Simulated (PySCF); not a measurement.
**Ag(PMe3)(OH), C3H10AgOP: shieldings with and without spin–orbit coupling**

Geometry:
| atom | x (Å) | y (Å) | z (Å) |
| --- | --- | --- | --- |
| Ag1 | -0.016 | -0.006 | -2.273 |
| P2 | -0.034 | 0.029 | 0.043 |
| C3 | -0.638 | 1.587 | 0.788 |
| C4 | -1.071 | -1.248 | 0.844 |
| C5 | 1.599 | -0.208 | 0.831 |
| H6 | -0.626 | 1.540 | 1.889 |
| H7 | -1.664 | 1.779 | 0.444 |
| H8 | -0.005 | 2.420 | 0.451 |
| H9 | -2.114 | -1.124 | 0.519 |
| H10 | -0.733 | -2.243 | 0.522 |
| H11 | -1.020 | -1.181 | 1.942 |
| H12 | 2.016 | -1.175 | 0.515 |
| H13 | 2.284 | 0.582 | 0.490 |
| H14 | 1.526 | -0.181 | 1.929 |
| O15 | -0.054 | 0.045 | -4.257 |
| H16 | 0.514 | -0.648 | -4.609 |

[PySCF 2.14.0: GIAO shieldings; PBE0/pcSseg-1 (x2c-TZVPall-2c with s functions decontracted on Ag, pcSseg-1 with s functions decontracted on P), isolated molecule, Gaussian nuclear model, structure from PBE0-D3(BJ)/def2-SVP]

Equivalent atoms are averaged.

Isotropic shieldings, SFX2C-1e:
```json
{"atoms": "Ag1", "σ (ppm)": "3175"}
{"atoms": "P2", "σ (ppm)": "380.4"}
{"atoms": "O15", "σ (ppm)": "319.8"}
{"atoms": "C3/C4/C5", "σ (ppm)": "166.4"}
{"atoms": "H6/H7/H8/H9/H10/H11/H12/H13/H14", "σ (ppm)": "30.04"}
{"atoms": "H16", "σ (ppm)": "30.88"}
```

(1) Give the shieldings of the two-component calculation and the changes.

(2) How much does spin–orbit coupling lower the total energy, and what happens to the HOMO–LUMO gap?

## Answers

(1) 
```tsv
atoms	place against the nearest atom past Zn	spin change	σ, full (ppm)
Ag1	itself	+724	3899
P2	bonded	+12.9	393.3
O15	bonded	-3.4	316.4
C3/C4/C5	2 bonds away	+0.9	167.3
H6/H7/H8/H9/H10/H11/H12/H13/H14	3 bonds away	-0.02	30.02
H16	2 bonds away	+0.10	30.98
```

Spin change: spin–orbit X2C less spin-free X2C; at a heavy nucleus it also holds the spin-dependent field terms, which shield all compounds of the element alike (a few ppm at F already). Among H and C the largest spin change is at C3/C4/C5 (2 bonds away): shielded by 0.9 ppm, so its chemical shift falls against a spin-free estimate.

(2) With screened-nuclear spin–orbit coupling the energy falls by 15.0 eV, nearly all of it in the cores of the heavy atoms; the gap goes from 5.73 to 5.72 eV.

Of two timed runs behind this (inputs of 16 atoms), the shorter needed 84 s of wall time and the longer 6.2 min, on one thread of Arm Neoverse V1. The hosts were shared with other jobs, which can slow a run.
